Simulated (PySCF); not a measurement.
The aim was a calculation of C2H6BNO, singlet, at a GFN2-xTB geometry with BHANDHLYP/6-31G, TDA (PySCF).

PySCF was given this input:
```python
from pyscf import gto, scf, dft, tdscf

mol = gto.Mole()
mol.atom = '''
    B     0.205446    0.400760    0.183875
    C    -0.639793   -0.449080   -0.829762
    C    -0.841836   -1.755472   -0.721244
    H    -1.087509    0.067802   -1.672924
    H    -1.428103   -2.321492   -1.429916
    H    -0.417137   -2.309558    0.099331
    O     0.789733   -0.217345    1.244277
    H     1.289248    0.358857    1.821459
    N     0.342934    1.785795   -0.023714
    H     0.865629    2.399681    0.578035
    H    -0.077992    2.266416   -0.797550
'''
mol.basis = '6-31g'
mol.charge = 0
mol.spin = 0
mol.verbose = 4
mol.build()

mf = dft.RKS(mol)
mf.xc = 'bhandhlyp'
mf.kernel()
td = mf.TDA()
td.nstates = 5
td.analyze()
td.kernel()
```

What the program printed (banner, timings and long lists left out):

```
    S. Lehtola, C. Steigemann, M. J. T. Oliveira, and M. A. L. Marques,  SoftwareX 7, 1–5 (2018)
XC functionals = bhandhlyp
    A. D. Becke,  J. Chem. Phys. 98, 1372 (1993)
    Defined through Gaussian implementation.
radial grids:
    Treutler-Ahlrichs [JCP 102, 346 (1995); DOI:10.1063/1.469408] (M4) radial grids

becke partition: Becke, JCP 88, 2547 (1988); DOI:10.1063/1.454033
pruning grids: <function nwchem_prune>
grids dens level: 3
symmetrized grids: False
atomic radii adjust function: <function treutler_atomic_radii_adjust>
small_rho_cutoff = 0
Set gradient conv threshold to 3.16228e-05
Initial guess from minao.
tot grids = 129120
init E= -235.1749387047
  HOMO = -0.315035657174346  LUMO = -0.0661899650092801  gap/eV = 6.77144
cycle= 1 E= -234.433384999457  delta_E= 0.742  |g|= 0.633  |ddm|=    3
  HOMO = -0.239267473172477  LUMO = 0.0879941025717246  gap/eV = 8.90524
cycle= 2 E= -234.443413469505  delta_E= -0.01  |g|= 0.645  |ddm|= 1.11
  HOMO = -0.289751337276065  LUMO = 0.0580009908183949  gap/eV = 9.46282
cycle= 3 E= -234.521296058027  delta_E= -0.0779  |g|= 0.0575  |ddm|= 0.565
  HOMO = -0.301899493420547  LUMO = 0.048950113908129  gap/eV = 9.54710
cycle= 4 E= -234.521870781743  delta_E= -0.000575  |g|= 0.028  |ddm|= 0.0685
  HOMO = -0.298556096238252  LUMO = 0.0514872167679048  gap/eV = 9.52516
cycle= 5 E= -234.522042042955  delta_E= -0.000171  |g|= 0.00511  |ddm|= 0.0241
  HOMO = -0.297730286118318  LUMO = 0.052338935988367  gap/eV = 9.52587
cycle= 6 E= -234.522048437149  delta_E= -6.39e-06  |g|= 0.00111  |ddm|= 0.00531
  HOMO = -0.297883973171977  LUMO = 0.0522229535370045  gap/eV = 9.52689
cycle= 7 E= -234.522048777326  delta_E= -3.4e-07  |g|= 0.000344  |ddm|= 0.00147
  HOMO = -0.297888217570026  LUMO = 0.0522074982487584  gap/eV = 9.52659
cycle= 8 E= -234.522048808877  delta_E= -3.16e-08  |g|= 9.82e-05  |ddm|= 0.000457
  HOMO = -0.29788216127844  LUMO = 0.0522102533534448  gap/eV = 9.52650
cycle= 9 E= -234.52204881163  delta_E= -2.75e-09  |g|= 2.76e-05  |ddm|= 0.000114
  HOMO = -0.297883681870805  LUMO = 0.0522104783828921  gap/eV = 9.52655
cycle= 10 E= -234.522048811859  delta_E= -2.29e-10  |g|= 2.77e-06  |ddm|= 3.94e-05
  HOMO = -0.297883487098926  LUMO = 0.0522105149558689  gap/eV = 9.52654
Extra cycle  E= -234.522048811862  delta_E= -2.73e-12  |g|= 1.73e-06  |ddm|= 6.41e-06
converged SCF energy = -234.522048811862
Traceback (most recent call last):
  File "input.py", line 28, in <module>
  File "site-packages/pyscf/tdscf/rhf.py", line 416, in analyze
TypeError: unsupported operand type(s) for *: 'NoneType' and 'float'
```

Q: Find the mistake and give the fix.

A: td.analyze() was called ahead of td.kernel(). The run stops with an error: `TypeError: unsupported operand type(s) for *: 'NoneType' and 'float'`. Mend: kernel first.
```diff
 td.nstates = 5
+td.kernel()
 td.analyze()
-td.kernel()
```
The mended run converges to -234.52205 Eh.
